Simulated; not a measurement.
The same isomerisation along the group O, S, Se.

Program: an electronic-structure code. Geometries: PBE0-D4/def2-TZVP. ΔE: electronic, gas phase. CBS: MP2 limit from def2 TZ/QZ plus the TZ coupled-cluster correction, frozen cores. For Se outer-core shells are correlated without core-valence functions, which leaves a few kJ/mol of doubt a bond. Scalar relativity is left out up to krypton. One conformer a species, not always the lowest.

Q: Order these by ΔE at CCSD(T)/CBS, lowest first. (An estimate is asked.)
A. `C[Se]C=N` → `CC(=N)[SeH]`
B. `COC=N` → `CC(=N)O`
C. `CSC=N` → `CC(=N)S`

A: B (-68.3 kJ/mol), A (-28.2 kJ/mol), C (-16.6 kJ/mol).

Largest T1 diagnostic: 0.014, for `COC=N`.

Wall-clock times of runs on species here: PBE0-D4/def2-TZVP vibrational analysis (6 runs), 47 s to 1.7 min each. They ran on 2 to 4 threads of various AMD EPYC and Arm Neoverse processors. Shared hosts; development build.
